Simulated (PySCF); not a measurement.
Identify the unknown among the candidates.

All candidates are C4H10O3S.

* 1H NMR: chemical shifts (computed TMS as zero) by class: 4.31 (2 H), 2.70 (3 H), 1.86 (2 H), 1.29 (3 H) ppm [GIAO PBE0/pcSseg-1]
* NMR, other nuclei: isotropic shieldings of nuclei other than C and H, by class: 95 (2 O), 146 (1 O), 188 (1 S) ppm [GIAO PBE0/pcSseg-1]
* Dipole: 2.97 D [PBE0/pcSseg-1]
* 13C NMR: chemical shifts (computed TMS as zero) by class: 70.7 (1 C), 45.6 (1 C), 29.0 (1 C), 12.5 (1 C) ppm [GIAO PBE0/pcSseg-1]
* Rotational structure: rotational constants A, B, C: 3.191, 1.244, 1.176 GHz [GFN2-xTB]

The electronic properties come from PySCF, for the isolated species, density fitting. Levels stand in brackets. The structure is a single GFN2-xTB conformer in the gas phase; no vibrational or solvent corrections. NMR values are class means; diastereotopic atoms form classes of their own.

Question: Which candidate is it?
A. `CC(C)CS(=O)(=O)O`
B. `CCCOS(C)(=O)=O`
C. `CC(C)(C)S(=O)(=O)O`

Answer: B. It is `CCCOS(C)(=O)=O`. Numbering: `[CH3:1][CH2:2][CH2:3][O:4][S:5]([CH3:6])(=[O:7])=[O:8]`. 4 carbons fall into 4 classes; from least to most shielded: sp3 carbon bound to oxygen [C3] (70.7 ppm), S-methyl carbon [C6] (45.6 ppm), chain CH2 carbon [C2] (29.0 ppm), methyl carbon [C1] (12.5 ppm). Hydrogen classes from least to most shielded: 2 H on an sp3 carbon bound to oxygen, C3 (4.31 ppm, a mean of values up to 0.9 ppm apart in this geometry), 3 H on an S-methyl carbon, C6 (2.70 ppm), 2 H on a chain CH2 carbon, C2 (1.86 ppm, a mean of values up to 1.0 ppm apart in this geometry), 3 H on a methyl carbon, C1 (1.29 ppm, a mean of values up to 1.4 ppm apart in this geometry). The other shieldings belong to: 95 ppm, sulfonyl oxygen [O7/O8]; 146 ppm, oxygen bonded to C and S [O4]; 188 ppm, sulfonyl sulfur [S5]. The optimised geometry has point group C1 and is an asymmetric top.

The others, at the same levels:
- `CC(C)(C)S(=O)(=O)O` fails: it has 2 carbon classes against 4; its computed 13C shifts are 67.0 (1 C), 23.7 (3 C) ppm, 1H shifts are 4.20 (1 H), 1.53 (9 H) ppm and rotational constant A is 2.380 GHz (against 3.191 GHz).
- `CC(C)CS(=O)(=O)O` fails: it has 3 carbon classes against 4; its computed 13C shifts are 65.2 (1 C), 27.9 (1 C), 22.0 (2 C) ppm, 1H shifts are 4.43 (1 H), 3.21 (2 H), 2.04 (1 H), 1.46 (6 H) ppm and rotational constant A is 2.931 GHz (against 3.191 GHz).

Each candidate is one conformer, not necessarily the lowest. Dipoles, sizes and rotational constants follow the conformer. The torsions of the flexible species, by atom-mapped SMILES:
- `[CH3:1][CH2:2][CH2:3][O:4][S:5]([CH3:6])(=[O:7])=[O:8]`: C1–C2–C3–O4 -58°, C2–C3–O4–S5 -64°, C3–O4–S5–C6 -149°
- `[CH3:1][C:2]([CH3:3])([CH3:4])[S:5](=[O:6])(=[O:7])[OH:8]`: C1–C2–S5–O6 52°, H–O8–S5–C2 124°
- `[CH3:1][CH:2]([CH3:3])[CH2:4][S:5](=[O:6])(=[O:7])[OH:8]`: C1–C2–C4–S5 75°, C2–C4–S5–O6 -46°, H–O8–S5–C4 -152°

Cost: 3 timed runs behind this (PBE0/pcSseg-1 NMR shielding; inputs of 18 atoms) needed 28 to 32 s of wall time each, on one thread (processor not recorded).
